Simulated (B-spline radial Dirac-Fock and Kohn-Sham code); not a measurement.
Compton profile of Fm⁸⁹⁺

System: the Fm⁸⁹⁺ ion, [Ne] 3s1.

Method: the impulse approximation on configuration-average Dirac-Fock orbitals. Computed with a radial finite-basis atomic code. pz is in atomic units of momentum; subshell profiles are per electron, for a selection of subshells; open shells are spread over both j values by their weights.

| pz | J total | J 1s1/2 | J 2p3/2 | J 3s1/2 |
| --- | --- | --- | --- | --- |
| 0 | 0.1809 | 0.00646 | 0.0135 | 0.0460 |
| 0.8 | 0.1805 | 0.00646 | 0.0135 | 0.0457 |
| 1 | 0.1803 | 0.00646 | 0.0135 | 0.0455 |
| 1.2 | 0.1800 | 0.00646 | 0.0135 | 0.0453 |
| 1.4 | 0.1797 | 0.00646 | 0.0135 | 0.0451 |
| 1.6 | 0.1794 | 0.00646 | 0.0135 | 0.0448 |
| 1.8 | 0.1790 | 0.00645 | 0.0135 | 0.0444 |
| 2 | 0.1785 | 0.00645 | 0.0135 | 0.0441 |
| 2.5 | 0.1772 | 0.00645 | 0.0135 | 0.0430 |
| 3 | 0.1757 | 0.00645 | 0.0135 | 0.0418 |
| 4 | 0.1719 | 0.00644 | 0.0135 | 0.0388 |
| 5 | 0.1674 | 0.00642 | 0.0135 | 0.0352 |
| 7 | 0.1571 | 0.00639 | 0.0135 | 0.0274 |
| 10 | 0.1408 | 0.00632 | 0.0133 | 0.0164 |
| 15 | 0.1185 | 0.00616 | 0.0127 | 0.00620 |
| 20 | 0.1015 | 0.00594 | 0.0115 | 0.00422 |
| 30 | 0.06955 | 0.00537 | 0.00803 | 0.00339 |
| 40 | 0.04347 | 0.00471 | 0.00476 | 0.00134 |
| 60 | 0.01806 | 0.00338 | 0.00137 | 0.000164 |
| 100 | 0.005275 | 0.00154 | 0.000127 | 0.000113 |

J(0) = 0.1809. The 2p3/2 subshell gives the largest part, 30 %.

Mean momentum ⟨p⟩ by subshell (a.u.): 1s1/2 132, 2s1/2 47.6, 2p1/2 61.0, 2p3/2 46.4, 3s1/2 25.5.
